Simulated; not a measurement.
H4GeSSi, SMILES `[SiH3][Ge][SH]` (charge 0, multiplicity 1).

Cartesian coordinates (Å):
SMILES: [SH][Ge][SiH3]
```xyz
7

Si    -1.1756     0.2715     0.1326
Ge     0.5915    -1.3679    -0.3846
S      2.1412     0.0532     0.3010
H     -0.6959     1.5652     0.6934
H     -2.1275    -0.3423     1.1039
H     -1.9448     0.5517    -1.1148
H      3.2111    -0.7314     0.0692
```
Charge 0, spin multiplicity 1.

Problem. Give the natural occupations of the active orbitals, the CASSCF energy and the corrected energy for frozen-core SC-NEVPT2@CASSCF(6e,6o)/cc-pVTZ // PBE0-D3(BJ)/def2-TZVP.

Solution. 
```yaml
natural_occupations: 1.98, 1.97, 1.94, 0.06, 0.03, 0.02
CASSCF energy: -2764.2856 Ha
corrected_energy: -2764.7099 Ha
```
